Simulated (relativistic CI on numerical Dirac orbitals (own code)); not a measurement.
## Sensitivity of the levels of Md LII to α and to the nuclear radius

Method of calculation: Dirac-Coulomb-Breit CI, separate exchange-only KLI orbitals for each configuration, derivatives by finite differences, unscaled Slater integrals, QED left out (own radial code, finite nucleus).

Configuration list (outside the closed core [Ar] 3d10 4p6 4d10): 4s2.4f4, 4s2.4f3.5s, 4s2.4f3.5p, 4s2.4f2.5s2, 4s.4f5, 4f4.5s2. Levels of other configurations are missing.

With x = (α/α₀)² − 1 an excitation energy changes as ω = ω₀ + qx; K = 2q/ω₀ is the relative enhancement. Terms are leading LS components, so labels can repeat. The field-shift factor is F = δν/δ⟨r²⟩ for the transition from the lowest level.

Lowest level 4s2.4f4 5I_4.

```
       Level  ω₀ (cm⁻¹)  q (cm⁻¹)       K  F (GHz/fm²)
4s2.4f4 3F_2      56091     -5346  -0.191         1.12
4s2.4f4 5I_5     161177    182000    2.26         31.7
4s2.4f4 3P_0     172830      3834  0.0444          6.7
4s2.4f4 5I_4     194058    172700    1.78         31.5
4s2.4f4 5F_1     206778    179400    1.73         32.8
4s2.4f4 3K_6     207961    186500    1.79         34.2
4s2.4f4 3L_7     216807    176500    1.63         33.3
4s2.4f4 3G_3     221540    177000     1.6         33.1
4s2.4f4 3M_8     222052    170200    1.53         32.7
4s2.4f4 5G_2     226192    177400    1.57         33.3
4s2.4f4 5G_3     233506    179200    1.54         33.8
4s2.4f4 3P_2     245504    184400     1.5           35
4s2.4f4 3G_5     265392    181800    1.37         35.5
```

At this charge energies of transitions that change n are usually good to better than 1 %, and those within a shell (Δn = 0) to a few per cent.
